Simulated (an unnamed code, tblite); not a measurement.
Two members of one family (Series Ta(NSiMe3)X3), computed with the unnamed code in the gas phase; def2 core potentials for Ta, no spin–orbit coupling. A negative affinity means that the extra electron isn't bound at that geometry and level; within about 0.2 eV of zero the sign isn't settled. Binding counts from free atoms in the multiplicity of their measured ground term, without zero-point energy. Singlets are spin-restricted. Sets without diffuse functions give affinities that are too small. A dash marks a value that wasn't run or was left out as unsound. The structures are stationary points that may keep the symmetry of their start. Remarks come from the PBE and PBE0 runs and from stability tests at other levels; not every state was tested. A HOMO above zero means that the electron is unbound at that level and held by the basis, or that self-interaction error raises the level; the energy of removing that electron tells which. HOMO above LUMO (over both spins in singlets and doublets, within one spin in higher multiplets; at PBE or PBE0), or a gap under 0.15 eV within one spin, warns that the state may not be the lowest or that an electron is smeared out.

First: Ta(NSiMe3)Cl3 (singlet, charge 0, PBE0-D4/def2-SVP geometry).

```
atom   x (Å)   y (Å)   z (Å)
 Ta1  -2.012  -2.120   0.484
  N2  -0.821  -0.871   0.208
 Si3   0.378   0.397  -0.088
  C4   0.098   1.741   1.185
  C5   0.101   1.033  -1.828
  C6   2.073  -0.380   0.097
  H7   0.222   1.346   2.206
  H8   0.815   2.566   1.049
  H9  -0.919   2.155   1.102
 H10   0.819   1.833  -2.071
 H11   0.227   0.225  -2.565
 H12  -0.915   1.441  -1.939
 H13   2.209  -0.789   1.110
 H14   2.208  -1.202  -0.624
 H15   2.866   0.364  -0.081
Cl16  -1.486  -3.841  -0.958
Cl17  -4.059  -1.169   0.014
Cl18  -1.806  -2.727   2.699
```

| level | HOMO (eV) | LUMO (eV) | gap (eV) | vertical IE (eV) | vertical EA (eV) | binding per atom (eV) |
| --- | --- | --- | --- | --- | --- | --- |
| PBE-D4/def2-SVP | -6.73 | -2.79 | 3.94 | – | – | 4.23 |
| PBE-D4/def2-TZVP | -6.79 | -2.96 | 3.83 | – | 0.47 | 4.22 |
| r2SCAN-D4/def2-TZVP | -7.09 | -2.88 | 4.20 | 9.27 | 0.58 | 4.16 |
| PBE0-D4/def2-SVP | -8.07 | -2.10 | 5.98 | – | – | 4.15 |
| PBE0-D4/def2-TZVP | -8.07 | -2.20 | 5.86 | 9.54 | 0.72 | 4.14 |

Metal–donor distances: 1 × N 1.75 Å, 3 × Cl 2.31 Å. The relaxed triplet lies at 3.12 eV (r2SCAN-D4/def2-TZVP) to 3.48 eV (LDA (SPW92)/def2-TZVP) from the singlet. Remarks: gap within one spin near zero at PBE or PBE0 (+1 doublet), HOMO above LUMO (+1 doublet), HOMO above zero (-1 doublet).

Second: Ta(NSiMe3)(OH)3 (singlet, charge 0, PBE0-D4/def2-SVP geometry).

```xyz
21

Ta    1.0796   -1.2507   -1.9542
N     0.3263   -0.3910   -0.5883
Si   -0.4079    0.4665    0.7382
C    -1.8694    1.4609    0.0932
C     0.8652    1.6245    1.5003
C    -0.9959   -0.7713    2.0267
H    -2.6109    0.7993   -0.3810
H    -2.3732    2.0081    0.9063
H    -1.5419    2.1968   -0.6580
H     0.4340    2.2043    2.3322
H     1.7253    1.0584    1.8917
H     1.2429    2.3362    0.7492
H    -1.7485   -1.4535    1.6005
H    -0.1568   -1.3813    2.3940
H    -1.4520   -0.2636    2.8920
O     0.8394   -0.2105   -3.5401
H     0.4199    0.6311   -3.7326
O     0.2361   -2.9560   -2.1462
H    -0.4709   -3.4101   -1.6833
O     2.9431   -1.4719   -1.5852
H     3.5157   -1.2262   -0.8555
```

Estimate how these quantities change from the first to the second (second minus first).


```json
{"level": "PBE-D4/def2-SVP", "Δ HOMO (eV)": "0.75", "Δ LUMO (eV)": "2.18", "Δ gap (eV)": "1.43", "Δ vertical IE (eV)": "–", "Δ vertical EA (eV)": "–", "Δ binding per atom (eV)": "0.13"}
{"level": "PBE-D4/def2-TZVP", "Δ HOMO (eV)": "0.71", "Δ LUMO (eV)": "2.12", "Δ gap (eV)": "1.41", "Δ vertical IE (eV)": "–", "Δ vertical EA (eV)": "-1.26", "Δ binding per atom (eV)": "0.13"}
{"level": "r2SCAN-D4/def2-TZVP", "Δ HOMO (eV)": "0.74", "Δ LUMO (eV)": "2.34", "Δ gap (eV)": "1.60", "Δ vertical IE (eV)": "-0.53", "Δ vertical EA (eV)": "-1.65", "Δ binding per atom (eV)": "0.12"}
{"level": "PBE0-D4/def2-SVP", "Δ HOMO (eV)": "0.77", "Δ LUMO (eV)": "2.21", "Δ gap (eV)": "1.45", "Δ vertical IE (eV)": "–", "Δ vertical EA (eV)": "–", "Δ binding per atom (eV)": "0.11"}
{"level": "PBE0-D4/def2-TZVP", "Δ HOMO (eV)": "0.71", "Δ LUMO (eV)": "2.09", "Δ gap (eV)": "1.37", "Δ vertical IE (eV)": "-0.58", "Δ vertical EA (eV)": "-1.75", "Δ binding per atom (eV)": "0.11"}
```

Metal–donor distances: 1 × N 1.78 Å, 3 × O 1.91 Å. The relaxed triplet lies at 3.23 eV (r2SCAN-D4/def2-TZVP) to 3.62 eV (PBE-QIDH/def2-TZVP) from the singlet. Remarks: gap within one spin near zero at PBE or PBE0 (+1 doublet), HOMO above LUMO (+1 doublet), HOMO above zero (-1 doublet).

Run times (inputs of 18 to 21 atoms), on 1 to 4 threads of Arm Neoverse V1 or Intel Xeon 6975P-C. For example: PBE-D4/def2-SVP single point in the unnamed code (2 runs), 2.3 to 4.1 s each on 4 threads; PBE0-D4/def2-SVP single point in the unnamed code (2 runs), 3.8 to 6.5 s each on 4 threads; PBE-D4/def2-TZVP single point in the unnamed code (6 runs), 4.1 to 19 s each on 4 threads; r2SCAN-D4/def2-TZVP single point in the unnamed code (8 runs), 7.5 to 85 s each on 4 threads; PBE0-D4/def2-SVP relaxation in the unnamed code (2 runs), 28 to 50 s each on 4 threads; PBE0-D4/def2-TZVP single point in the unnamed code (8 runs), 12 s to 3.8 min each on 4 threads. The times give a sense of scale, and aren't a controlled comparison. The hosts were shared with other jobs. The unnamed code was a development build.
